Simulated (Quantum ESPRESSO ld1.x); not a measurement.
Values are calculated unless marked as measured or tabulated.
Species: F III. Configuration: [He] 2s2 2p3 (the NIST ground configuration). Level of theory: Dirac Kohn-Sham, revPBE, spin-unpolarised, spherical densities, point nucleus; open shells are shared between the two j in proportion to 2j + 1; speed of light set to 1370.36 atomic units (10 times the physical value, a model run) (ld1.x of Quantum ESPRESSO 7.5).

Normalised radial functions P(r) = r R(r) (large component), r in bohr:

r	1s1/2	2p1/2	2p3/2
0.009231	0.4400	0.0020	0.0020
0.01024	0.4838	0.0025	0.0025
0.01136	0.5314	0.0031	0.0031
0.01251	0.5790	0.0037	0.0037
0.01388	0.6345	0.0045	0.0045
0.0154	0.6945	0.0055	0.0055
0.01709	0.7590	0.0068	0.0068
0.01881	0.8226	0.0081	0.0081
0.02087	0.8960	0.0099	0.0099
0.02316	0.9740	0.0121	0.0121
0.0255	1.0499	0.0145	0.0145
0.02829	1.1361	0.0177	0.0176
0.03139	1.2261	0.0214	0.0214
0.03455	1.3119	0.0256	0.0256
0.03834	1.4072	0.0310	0.0310
0.04254	1.5039	0.0375	0.0375
0.04683	1.5933	0.0446	0.0446
0.05196	1.6888	0.0537	0.0537
0.05766	1.7813	0.0645	0.0645
0.06347	1.8622	0.0763	0.0763
0.07042	1.9428	0.0912	0.0912
0.07814	2.0136	0.1086	0.1086
0.08602	2.0678	0.1274	0.1274
0.09544	2.1119	0.1508	0.1508
0.1059	2.1380	0.1778	0.1778
0.1166	2.1438	0.2063	0.2063
0.1294	2.1282	0.2412	0.2411
0.1435	2.0881	0.2805	0.2805
0.1593	2.0223	0.3246	0.3245
0.1753	1.9388	0.3693	0.3693
0.1945	1.8245	0.4222	0.4222
0.2158	1.6875	0.4793	0.4793
0.2376	1.5440	0.5353	0.5353
0.2636	1.3745	0.5987	0.5987
0.2925	1.1958	0.6637	0.6637
0.322	1.0283	0.7240	0.7240
0.3573	0.8504	0.7881	0.7881
0.3964	0.6826	0.8489	0.8489
0.4364	0.5412	0.9002	0.9002
0.4842	0.4064	0.9478	0.9478
0.5373	0.2932	0.9844	0.9844
0.5914	0.2086	1.0060	1.0060
0.6562	0.1377	1.0142	1.0142
0.7282	0.0861	1.0048	1.0048
0.8015	0.0530	0.9800	0.9800
0.8894	0.0294	0.9356	0.9356
0.9869	0.0152	0.8743	0.8743
1.086	0.0077	0.8046	0.8046
1.205	0.0034	0.7178	0.7178
1.337	0.0014	0.6234	0.6234
1.484	0.0005	0.5259	0.5259
1.634	0.0002	0.4373	0.4373
1.813	0.0000	0.3468	0.3468
2.011	0.0000	0.2653	0.2653
2.214	0.0000	0.1999	0.1999
2.457	0.0000	0.1409	0.1409
2.726	0.0000	0.0943	0.0943
3	0.0000	0.0619	0.0619
3.329	0.0000	0.0369	0.0369

1s1/2: eigenvalue -709.84 eV, 0 radial nodes, <r> = 0.176 bohr, 90 % of the charge inside 0.315 bohr. 2p1/2: eigenvalue -48.946 eV, 0 radial nodes, <r> = 0.897 bohr, 90 % of the charge inside 1.50 bohr. 2p3/2: eigenvalue -48.945 eV, 0 radial nodes, <r> = 0.897 bohr, 90 % of the charge inside 1.50 bohr.

The calculation behind this took 1.1 s on one thread (processor not recorded).
